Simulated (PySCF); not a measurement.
CH3F3Si. Atoms are numbered in the order given.

```xyz
8

F      1.9037    -0.6374     0.0000
C      1.2883     0.6024     0.0000
Si    -0.5793     0.4109     0.0000
F     -1.0392    -0.4274     1.3010
F     -1.0392    -0.4274    -1.3010
H      1.6140     1.1739    -0.8891
H      1.6140     1.1739     0.8891
H     -1.2754     1.7154     0.0000
```
Charge 0, spin multiplicity 1.

Geometry: ωB97X-D3(BJ)/def2-SVP. One conformer was computed; it need not be the lowest.

Calculation: PBE/def2-TZVP (PySCF).

Atomic charges (e):

| atom | meta-Löwdin | IAO |
|---|---|---|
| F1 | -0.29 | -0.30 |
| C2 | -0.20 | -0.30 |
| Si3 | 1.28 | 1.45 |
| F4 | -0.47 | -0.51 |
| F5 | -0.47 | -0.51 |
| H6 | 0.13 | 0.16 |
| H7 | 0.13 | 0.16 |
| H8 | -0.12 | -0.16 |

Task: Give the Mayer and Wiberg (Löwdin basis) orders of the bonds. (The exact figures need the calculation; the answer reports its results.)

Result: 
```
bond    Mayer  Wiberg
------  -----  ------
F1–C2    1.01    1.69
C2–Si3   1.00    1.14
Si3–F4   1.16    1.75
Si3–F5   1.16    1.75
C2–H6    0.92    0.88
C2–H7    0.92    0.88
Si3–H8   0.91    0.91
```
